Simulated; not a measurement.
Values are calculated unless marked as measured or tabulated.
Species: Hs I. Configuration: [Rn] 5f14 6d6 7s2.

Code: a radial shooting solver on a logarithmic mesh with Libxc functionals. Model: non-relativistic Kohn-Sham, exchange-only LDA, spin-polarised, spherical densities, point nucleus; open shells are filled with parallel spins first (spin-orbit coupling, left out, can overturn this in heavy ions); relativity is left out, which matters for an element this heavy.

Energy parts (eV):
part                   energy
total             -1021391.23
kinetic            1021391.23
electron-nucleus  -2423230.67
Hartree             395211.93
exchange            -14763.73

Orbitals (lengths in bohr, moments of r in powers of bohr):
orbital  occ.  eigenvalue (eV)   <1/r>      <r>
1s up       1        -140077.3   107.4  0.01399
1s down     1        -140077.3   107.4  0.01399
2s up       1        -25102.18   25.64  0.05821
2s down     1        -25102.05   25.64  0.05821
2p up       3        -24421.17   25.70  0.04898
2p down     3        -24421.07   25.70  0.04898
3s up       1        -6671.879   10.24   0.1432
3s down     1        -6671.819   10.24   0.1432
3p up       3        -6325.442   10.22   0.1352
3p down     3        -6325.385   10.22   0.1352
3d up       5        -5675.736   10.19   0.1164
3d down     5        -5675.654   10.19   0.1164
4s up       1        -1834.291   4.786   0.2973
4s down     1        -1834.195   4.786   0.2973
4p up       3        -1665.157   4.721   0.2944
4p down     3        -1665.058   4.721   0.2944
4d up       5        -1346.779   4.596   0.2858
4d down     5        -1346.666   4.596   0.2858
4f up       7        -898.4583   4.412   0.2647
4f down     7        -898.3544   4.412   0.2647
5s up       1        -426.7561   2.339   0.5869
5s down     1        -426.5488   2.339   0.5869
5p up       3        -354.3029   2.255   0.6028
5p down     3        -354.0884   2.255   0.6026
5d up       5        -223.2874   2.072   0.6423
5d down     5        -223.0349   2.073   0.6420
6s up       1         -63.5954   1.020    1.273
6s down     1         -61.6554   1.028    1.265
5f up       7         -59.2211   1.696   0.7649
5f down     7         -58.7373   1.702   0.7615
6p up       3         -41.3224  0.9208    1.401
6p down     3         -39.1092  0.9294    1.391
6d up       5          -8.3957  0.6619    1.943
6d down     1          -5.8964  0.6530    1.998
7s up       1          -4.3748  0.3502    3.560
7s down     1          -3.2923  0.3157    3.935

The highest occupied level is 7s down at -3.292 eV. Summed over all electrons, <r^2> = 96.28 bohr^2, which gives a Langevin (diamagnetic) susceptibility term of -76.3 x 10^-6 cm^3/mol. The electron density at the nucleus is 9.131e+05 e/bohr^3. The density falls to 0.001 e/bohr^3 at r = 5.02 bohr. For comparison, the ionisation energy in NIST's Atomic Spectra Database is 7.6 eV (semi-empirical). In exact Kohn-Sham theory the highest level is minus the ionisation energy, but local and semilocal functionals leave it too shallow, through self-interaction and a potential that decays too fast; potentials with the right tail come closer. The spin density at the nucleus is 0.559 e/bohr^3 (1s -0.050, 2s -0.060, 3s -0.118, 4s -0.052, 5s 0.067, 6s -3.899, 7s 4.671). Spin moment in Bohr magnetons: 4. Virial ratio -V/T = 2.00000.

Time and hardware: the run behind this took 0.29 s (wall time) on one thread (processor not recorded).
